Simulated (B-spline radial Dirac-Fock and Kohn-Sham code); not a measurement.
Neutral astatine: differential elastic cross section for positrons at 162 eV

Level of theory: relativistic (Dirac) partial waves in the static field of the Dirac-Fock atom, without polarisation or absorption potentials; a B-spline atomic structure program. Below a few hundred eV the neglected polarisation potential matters, most of all at small angles.

```tsv
θ (°)	dσ/dΩ (Å²/sr)
5	18.9
10	12.2
15	6.39
20	3.09
25	1.59
30	0.968
35	0.673
40	0.500
45	0.382
50	0.299
55	0.238
60	0.194
65	0.161
70	0.136
75	0.117
80	0.101
85	0.0889
90	0.0789
95	0.0708
100	0.0641
105	0.0585
110	0.0538
115	0.0499
120	0.0466
125	0.0438
130	0.0414
135	0.0394
140	0.0377
145	0.0363
150	0.0351
155	0.0342
160	0.0334
165	0.0328
170	0.0324
175	0.0322
```

The total elastic cross section is 5.78 Å², the first transport cross section 1.11 Å² and the second, weighted with (3/2) sin²θ, 1.91 Å². The mean deflection is ⟨1 − cos θ⟩ = 0.192, and 5.4 % of the collisions scatter beyond 90°.

Phase shifts modulo π (rad) for κ = −1 to −5: -0.415, 0.743, 1.551, -1.048, -0.688.

Values without a named source are computed, but for edge energies of neutral atoms, which are taken from tables.
